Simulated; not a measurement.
All-electron atom: Ts in [Rn] 5f14 6d10 7s1.75 7p5 7d0.25 (fractional occupations, a model configuration). All-electron calculation, Dirac Kohn-Sham, LDA (Slater exchange, Perdew-Zunger correlation), spin-unpolarised, spherical densities, finite nucleus; open shells fill j = l - 1/2 first; Fermi nuclear charge, rms radius 6.13 fm (estimated from 0.836 A^(1/3) + 0.57 fm). Program: a radial shooting solver on a logarithmic mesh with Libxc functionals.

Unscreened Slater integrals over Kohn-Sham orbitals (cm^-1). Large and small components are both included. Empty in this configuration: 7d5/2.

\begin{tabular}{lr}
integral & value \\ \hline
F0(7d3/2,7d3/2) & 10794 \\
F2(7d3/2,7d3/2) & 5188.2 \\
F0(7d3/2,7p3/2) & 15184 \\
F2(7d3/2,7p3/2) & 1931.7 \\
G1(7d3/2,7p3/2) & 1199.7 \\
G3(7d3/2,7p3/2) & 715.29 \\
F0(7d3/2,7p1/2) & 15284 \\
G1(7d3/2,7p1/2) & 397.59 \\
F0(7d3/2,7s1/2) & 15308 \\
G2(7d3/2,7s1/2) & 149.04 \\
F0(7d3/2,7d5/2) & 10556 \\
F2(7d3/2,7d5/2) & 5179.3 \\
G2(7d3/2,7d5/2) & 5173.7 \\
G4(7d3/2,7d5/2) & 3331.1 \\
F0(7p3/2,7p3/2) & 64573 \\
F2(7p3/2,7p3/2) & 34814 \\
F0(7p3/2,7p1/2) & 73618 \\
G2(7p3/2,7p1/2) & 30877 \\
F0(7p3/2,7s1/2) & 76496 \\
G1(7p3/2,7s1/2) & 30175 \\
F0(7p3/2,7d5/2) & 14078 \\
F2(7p3/2,7d5/2) & 1434.7 \\
G1(7p3/2,7d5/2) & 705.02 \\
G3(7p3/2,7d5/2) & 423.35 \\
F0(7p1/2,7p1/2) & 90265 \\
F0(7p1/2,7s1/2) & 96655 \\
G1(7p1/2,7s1/2) & 65322 \\
F0(7p1/2,7d5/2) & 14135 \\
G3(7p1/2,7d5/2) & 132.20 \\
F0(7s1/2,7s1/2) & 104990 \\
F0(7s1/2,7d5/2) & 14148 \\
G2(7s1/2,7d5/2) & 68.515 \\
F0(7d5/2,7d5/2) & 10348 \\
F2(7d5/2,7d5/2) & 5199.4 \\
F4(7d5/2,7d5/2) & 3368.7 \\
\end{tabular}

The calculation behind this took 0.36 s of wall time on one thread of Arm Neoverse N1. The host was shared with other jobs, which can slow a run.
